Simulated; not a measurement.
`[C]#C[SiH2]O` radical. The species carries charge 0 and has multiplicity 2.

Cartesian coordinates in Å:
```
C -0.8548 -2.4702 0.2894
C -0.5874 -1.3098 0.0572
Si -0.1897 0.4536 -0.2492
O 1.3929 0.7622 0.0410
H -1.0865 1.2458 0.6278
H -0.4185 0.7623 -1.6746
H 1.7441 0.5560 0.9084
```

(1) List the harmonic frequencies (cm⁻¹, unscaled) at PBE0-D4/def2-TZVP. (Best estimate.)

(2) Is this a minimum?

(3) Give the ideal-gas thermochemistry at 298.15 K and 1 bar (rigid rotor, harmonic oscillator; point group C1, symmetry number 1).

(4) And at 400, 500, 600, 800 and 1000 K?

Results:

(1) The program gave: 122, 160, 213, 337, 610, 624, 728, 834, 902, 924, 962, 2155, 2234, 2277, 3924.

(2) Yes, all 15 modes are real.

(3) Zero-point energy 101.7 kJ/mol; H(298) − E = 119.1 kJ/mol; entropy 315.8 J/(mol·K), of which translation 162.0, rotation 103.9, vibration 44.1, electronic 5.8; G(298) − E = 25.0 kJ/mol.

(4) 
```tsv
T (K)	H − E (kJ/mol)	S (J/mol/K)	G − E (kJ/mol)
400	128.3	342.2	-8.6
500	138.4	364.7	-44.0
600	149.3	384.6	-81.4
800	172.9	418.5	-161.9
1000	198.3	446.8	-248.5
```

Wall-clock times of runs on this molecule (7 atoms): PBE0-D4/def2-TZVP relaxation, 62 s; PBE0-D4/def2-TZVP vibrational analysis, 2.4 min. They ran on 2 threads (processor not recorded). The program was a development build.
